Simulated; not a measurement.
By single points with CAM-B3LYP-D3(BJ)/def2-SVP it is the lowest of the spin states computed. This state lies 0.44 eV below the broken-symmetry singlet at the restricted geometry. def2 core potentials replace the inner electrons of Sn. The geometry has D3d symmetry (within 0.05 Å) and had no frequency check at the DFT level, so a distortion to lower symmetry isn't ruled out.

**neutral split-vacancy SnV centre in an H-ended diamond cluster, multiplicity 3 (charge 0, multiplicity 3)**

All values below come from CAM-B3LYP-D3(BJ)/def2-SVP // PBE-D3(BJ)/def2-SVP.

```
Property                                               Value
-----------------------------  -----------------------------
highest occupied spin orbital                       -5.75 eV
dipole moment                                         0.01 D
total energy                                   -1145.5867 Ha
cost                           around 9 core-minutes (rough)
```

Bonds (Å): C1–C7 1.533, C1–C11 1.533, C1–H25 1.106, C1–Sn55 2.214, C2–C8 1.533, C2–C12 1.532, C2–H26 1.106, C2–Sn55 2.214, C3–C9 1.533, C3–C10 1.533, C3–H27 1.106, C3–Sn55 2.213, C4–C15 1.533, C4–C16 1.533, C4–H28 1.106, C4–Sn55 2.214, C5–C13 1.533, C5–C17 1.533, C5–H29 1.106, C5–Sn55 2.213, C6–C14 1.533, C6–C18 1.533, C6–H30 1.106, C6–Sn55 2.213, C7–C9 1.555, C7–C19 1.569, C7–H31 1.119, C8–C10 1.555, C8–C19 1.569, C8–H32 1.119, C9–C20 1.569, C9–H33 1.119, C10–C21 1.569, C10–H34 1.119, C11–C13 1.555, C11–C22 1.569, C11–H35 1.119, C12–C14 1.555, C12–C23 1.568, C12–H36 1.119, C13–C20 1.569, C13–H37 1.119, C14–C21 1.569, C14–H38 1.119, C15–C17 1.555, C15–C22 1.568, C15–H39 1.119, C16–C18 1.555, C16–C23 1.568, C16–H40 1.119, C17–C24 1.569, C17–H41 1.119, C18–C24 1.569, C18–H42 1.119, C19–H43 1.111, C19–H44 1.111, C20–H45 1.111, C20–H46 1.111, C21–H47 1.111, C21–H48 1.111, C22–H49 1.111, C22–H50 1.111, C23–H51 1.111, C23–H52 1.111, C24–H53 1.111, C24–H54 1.111. Angles (°): C7–C1–C11 123.9, C7–C1–H25 113.4, C7–C1–Sn55 95.5, C11–C1–H25 113.4, C11–C1–Sn55 95.5, H25–C1–Sn55 110.6, C8–C2–C12 123.9, C8–C2–H26 113.4, C8–C2–Sn55 95.5, C12–C2–H26 113.4, C12–C2–Sn55 95.5, H26–C2–Sn55 110.6, C9–C3–C10 123.9, C9–C3–H27 113.4, C9–C3–Sn55 95.5, C10–C3–H27 113.4, C10–C3–Sn55 95.5, H27–C3–Sn55 110.6, C15–C4–C16 123.9, C15–C4–H28 113.4, C15–C4–Sn55 95.5, C16–C4–H28 113.4, C16–C4–Sn55 95.5, H28–C4–Sn55 110.5, C13–C5–C17 124.0, C13–C5–H29 113.4, C13–C5–Sn55 95.5, C17–C5–H29 113.4, C17–C5–Sn55 95.5, H29–C5–Sn55 110.6, C14–C6–C18 124.0, C14–C6–H30 113.4, C14–C6–Sn55 95.5, C18–C6–H30 113.4, C18–C6–Sn55 95.5, H30–C6–Sn55 110.6, C1–C7–C9 108.6, C1–C7–C19 111.9, C1–C7–H31 110.8, C9–C7–C19 110.1, C9–C7–H31 108.6, C19–C7–H31 106.7, C2–C8–C10 108.6, C2–C8–C19 111.9, C2–C8–H32 110.8, C10–C8–C19 110.1, C10–C8–H32 108.6, C19–C8–H32 106.7, C3–C9–C7 108.7, C3–C9–C20 111.9, C3–C9–H33 110.8, C7–C9–C20 110.1, C7–C9–H33 108.7, C20–C9–H33 106.7, C3–C10–C8 108.6, C3–C10–C21 111.9, C3–C10–H34 110.8, C8–C10–C21 110.1, C8–C10–H34 108.7, C21–C10–H34 106.7, C1–C11–C13 108.6, C1–C11–C22 111.9, C1–C11–H35 110.8, C13–C11–C22 110.1, C13–C11–H35 108.7, C22–C11–H35 106.7, C2–C12–C14 108.7, C2–C12–C23 111.9, C2–C12–H36 110.8, C14–C12–C23 110.1, C14–C12–H36 108.7, C23–C12–H36 106.7, C5–C13–C11 108.6, C5–C13–C20 111.9, C5–C13–H37 110.8, C11–C13–C20 110.1, C11–C13–H37 108.7, C20–C13–H37 106.7, C6–C14–C12 108.6, C6–C14–C21 111.9, C6–C14–H38 110.8, C12–C14–C21 110.0, C12–C14–H38 108.7, C21–C14–H38 106.7, C4–C15–C17 108.6, C4–C15–C22 111.9, C4–C15–H39 110.8, C17–C15–C22 110.1, C17–C15–H39 108.7, C22–C15–H39 106.7, C4–C16–C18 108.6, C4–C16–C23 111.9, C4–C16–H40 110.8, C18–C16–C23 110.1, C18–C16–H40 108.7, C23–C16–H40 106.7, C5–C17–C15 108.6, C5–C17–C24 111.9, C5–C17–H41 110.8, C15–C17–C24 110.1, C15–C17–H41 108.7, C24–C17–H41 106.7, C6–C18–C16 108.6, C6–C18–C24 111.9, C6–C18–H42 110.8, C16–C18–C24 110.1, C16–C18–H42 108.7, C24–C18–H42 106.7, C7–C19–C8 118.4, C7–C19–H43 108.5, C7–C19–H44 107.2, C8–C19–H43 108.5, C8–C19–H44 107.2, H43–C19–H44 106.3, C9–C20–C13 118.5, C9–C20–H45 108.5, C9–C20–H46 107.2, C13–C20–H45 108.5, C13–C20–H46 107.2, H45–C20–H46 106.3, C10–C21–C14 118.5, C10–C21–H47 108.5, C10–C21–H48 107.2, C14–C21–H47 108.5, C14–C21–H48 107.2, H47–C21–H48 106.3, C11–C22–C15 118.5, C11–C22–H49 108.5, C11–C22–H50 107.2, C15–C22–H49 108.5, C15–C22–H50 107.2, H49–C22–H50 106.3, C12–C23–C16 118.4, C12–C23–H51 108.5, C12–C23–H52 107.2, C16–C23–H51 108.5, C16–C23–H52 107.2, H51–C23–H52 106.3, C17–C24–C18 118.5, C17–C24–H53 108.5, C17–C24–H54 107.2, C18–C24–H53 108.5, C18–C24–H54 107.2, H53–C24–H54 106.3, C1–Sn55–C2 90.3, C1–Sn55–C3 89.7, C1–Sn55–C4 90.3, C1–Sn55–C5 89.7, C1–Sn55–C6 179.9, C2–Sn55–C3 89.7, C2–Sn55–C4 90.3, C2–Sn55–C5 179.9, C2–Sn55–C6 89.7, C3–Sn55–C4 179.9, C3–Sn55–C5 90.4, C3–Sn55–C6 90.4, C4–Sn55–C5 89.7, C4–Sn55–C6 89.7, C5–Sn55–C6 90.4.
Charge 0, spin multiplicity 3.
